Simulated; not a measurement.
The gradient vanishes at this geometry of Ge2H2O.

```xyz
5

Ge    -1.3552    -1.2218     0.1155
Ge     1.3714     0.9158     0.7913
O      0.0047    -0.1029     0.3091
H     -2.2727    -0.1764    -0.6984
H      2.2517     0.5853    -0.5175
```
Charge 0, spin multiplicity 1.

Problem. Minimum or saddle, according to PBE0/def2-TZVP, restricted?

Solution. Minimum. Harmonic wavenumbers (cm⁻¹): 87, 88, 295, 320, 749, 768, 935, 1847, 1850. Another start of this set ends 9.47 kcal/mol lower at this level (bonds 1 Ge–Ge, 2 Ge–H, 2 Ge–O; Cs).
